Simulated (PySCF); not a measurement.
Isomers of C3H6OSi and their computed core-level spectra.

Computed with delta-SCF UKS SCAN, pcX-2 on the ionised atom, pcseg-1 elsewhere, spin-free X2C (PySCF 2.14.0). Geometries: GFN2-xTB; isolated species, one conformer each.

Line lists (1s up to Mg, 2p3/2 beyond; areas count atoms within a level, one atom standing for each set equivalent by bonding):
1. C 1s: 289.59 (area 1), 289.93 (area 1), 290.58 (area 1) eV; O 1s: 538.57 eV; Si 2p3/2: 107.01 eV
2. C 1s: 289.52 (area 1), 290.41 (area 1), 291.71 (area 1) eV; O 1s: 538.41 eV; Si 2p3/2: 107.31 eV
3. C 1s: 289.62 (area 1), 290.75 (area 1), 291.69 (area 1) eV; O 1s: 537.69 eV; Si 2p3/2: 107.47 eV
4. C 1s: 290.32 (area 2), 293.34 (area 1) eV; O 1s: 537.63 eV; Si 2p3/2: 106.93 eV
5. C 1s: 290.33 (area 2), 292.76 (area 1) eV; O 1s: 537.61 eV; Si 2p3/2: 106.75 eV

Structures:
A. `C1[Si@@H](C=C1)O`
B. `O=C1C[SiH2]C1`
C. `CC1=CO[SiH2]1`
D. `C1C[SiH]1C=O`
E. `CC#C[SiH2]O`

Q: Match each list to its structure.

A: 
- 1 = A: another candidate has the same counts of sites, so positions decide. C 1s: 289.59 alkene CH carbon, 289.93 sp3 carbon bound to silicon, 290.58 alkene CH carbon; O 1s: 538.57 silanol oxygen; Si 2p3/2: 107.01 oxygen-bound silicon.
- 2 = E: another candidate has the same counts of sites, so positions decide. C 1s: 289.52 alkyne carbon, 290.41 alkyne carbon, 291.71 propargylic carbon; O 1s: 538.41 silanol oxygen; Si 2p3/2: 107.31 oxygen-bound silicon.
- 3 = C: another candidate has the same counts of sites, so positions decide. C 1s: 289.62 fully substituted alkene carbon, 290.75 allylic carbon, 291.69 vinylic carbon bearing oxygen; O 1s: 537.69 silyl ether oxygen; Si 2p3/2: 107.47 oxygen-bound silicon.
- 4 = B: another candidate has the same counts of sites, so positions decide. C 1s: 290.32 sp3 carbon bound to silicon (×2), 293.34 ketone carbonyl carbon; O 1s: 537.63 ketone oxygen; Si 2p3/2: 106.93 SiH2 silicon.
- 5 = D: another candidate has the same counts of sites, so positions decide. C 1s: 290.33 sp3 carbon bound to silicon (×2), 292.76 carbonyl carbon; O 1s: 537.61 carbonyl oxygen; Si 2p3/2: 106.75 SiH silicon.

The 2p values aren't plain energy differences: one relaxed spin-free 2p hole is combined with a matrix within the shell (ground-state 2p orbital-energy differences and spin–orbit coupling). 2p3/2, the mean of its two sublevels, lies a third of the splitting below the shell's mean and 2p1/2 two thirds above it; the statistical areas are 2:1. 2 of these hole states are spin-contaminated (⟨S²⟩ up to 0.87, against 0.75; counted from 0.85) and less certain.

Cost: 5 timed runs behind this (inputs of 11 atoms) took 38 to 46 s of wall time each (median 40 s), on one thread of Arm Neoverse V1. The hosts were shared, so the times are rough.
